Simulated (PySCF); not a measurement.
Here is a job for PySCF.
```python
from pyscf import gto, scf, dft

mol = gto.M(
    atom='''
C    -1.041700   -0.203000    0.036200
Si    0.821900    0.160200   -0.028600
Cl    1.705400   -1.001400   -1.429200
Cl    1.132700    2.103300   -0.496700
Cl    1.665100   -0.224300    1.769400
H    -1.231600   -1.243000    0.286500
H    -1.536700    0.411100    0.783300
H    -1.515200   -0.002900   -0.920900
''',
    basis='6-31g',
    charge=0,
    spin=2,
    verbose=4,
)

mf = dft.UKS(mol)
mf.xc = 'wb97x'
mf.kernel()
```

Problem. What does this run give for the <S^2>, nuclear repulsion energy?

Solution. 
The <S^2> is 2.011 and the nuclear repulsion energy is 440.7769 Eh.

The <S^2> belongs to the triplet on which the SCF converged, which isn't shown to be the lowest triplet. It is an excited state: the ground state of methyltrichlorosilane is a closed-shell singlet. The nuclear repulsion energy depends only on the geometry.

Problem. Roughly what does it cost on one core?

Solution. around 30 core-seconds (rough).
